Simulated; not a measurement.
Consider the redistribution: `CBC(F)S` + `C[SiH2]N[SiH2]F` → `CBN[SiH2]C` + `F[SiH2]C(F)S`.

Isolated molecules relaxed with PBE0-D4/def2-TZVP; ΔE leaves out vibrations. CBS: MP2 limit from def2 TZ/QZ plus the TZ coupled-cluster correction, frozen cores. One conformer a species, not always the lowest. Close contacts that the SMILES don't draw, and that count in the energies: S···B 2.17 Å in `CBC(F)S`.

`CBC(F)S`:

```xyz
11

C    -0.410   -1.019    1.111
B     0.377   -0.408   -0.104
C    -0.295    0.588   -1.084
F    -1.632    0.821   -1.033
S     0.593    1.745    0.104
H     0.225   -1.170    1.987
H    -1.289   -0.443    1.409
H    -0.769   -2.011    0.809
H     1.453   -0.817   -0.442
H     0.072    0.775   -2.090
H     1.674    1.939   -0.668
```

`C[SiH2]N[SiH2]F`:

```xyz
13

C    -2.070   -0.468   -0.275
Si   -0.644   -0.095    0.866
N     0.901   -0.450    0.155
Si    2.061    0.646   -0.443
F     1.771    1.081   -1.960
H    -1.992    0.115   -1.195
H    -2.091   -1.528   -0.544
H    -3.021   -0.227    0.207
H    -0.804   -0.887    2.118
H    -0.607    1.353    1.200
H     1.088   -1.426   -0.032
H     3.392   -0.003   -0.454
H     2.016    1.888    0.357
```

`CBN[SiH2]C`:

Cartesian coordinates in Å:
```
C -0.839 1.704 -0.686
B -0.502 0.458 -1.578
N -0.199 -0.805 -1.041
Si -0.119 -1.272 0.642
C 1.349 -0.526 1.516
H -1.779 2.161 -1.013
H -0.918 1.511 0.388
H -0.074 2.476 -0.832
H -0.491 0.571 -2.776
H 0.005 -1.535 -1.707
H -1.371 -0.874 1.339
H -0.020 -2.757 0.652
H 1.302 0.565 1.492
H 1.375 -0.842 2.562
H 2.282 -0.836 1.041
```

`F[SiH2]C(F)S`:

Z-matrix (Å, degrees):
```
Si
C 1 1.891
F 1 1.596 2 108.6
H 1 1.480 2 110.6 3 118.6
H 1 1.482 2 108.4 3 -118.3
S 2 1.785 1 112.7 3 65.3
F 2 1.395 1 107.5 3 -170.1
H 2 1.095 1 111.7 3 -52.4
H 6 1.345 2 97.3 1 42.6
```

| species | CCSD(T)/def2-TZVPP energy (Eh) |
| --- | --- |
| `CBC(F)S` | -601.92242 |
| `C[SiH2]N[SiH2]F` | -775.50191 |
| `CBN[SiH2]C` | -450.67446 |
| `F[SiH2]C(F)S` | -926.75888 |

**Question.** Work out ΔE.

**Answer.** ΔE = (-450.67446) + (-926.75888) − (-601.92242) − (-775.50191) = -0.00901 Eh = -23.7 kJ/mol. CCSD(T)/CBS gives -24.6 kJ/mol.

Largest T1 diagnostic among the species: 0.012.

In def2-TZVPP, CCSD(T) changes the Hartree–Fock value by +14.5 kJ/mol (the triples alone add +2.9 kJ/mol) and MP2 changes it by +19.7 kJ/mol.

Wall-clock times of runs on species here (9 to 15 atoms): PBE0-D4/def2-TZVPP single point (4 runs), 2.5 to 3.9 s each; PBE0-D4/def2-TZVP relaxation (4 runs), 23 to 47 s each; CCSD(T)/def2-TZVPP single point (4 runs), 2 to 13 min each; PBE0-D4/def2-TZVP vibrational analysis, 3.6 min. They ran on 4 threads of Arm Neoverse V1 or Arm Neoverse V2. The hosts were shared, so the times are rough. The program was a development build.
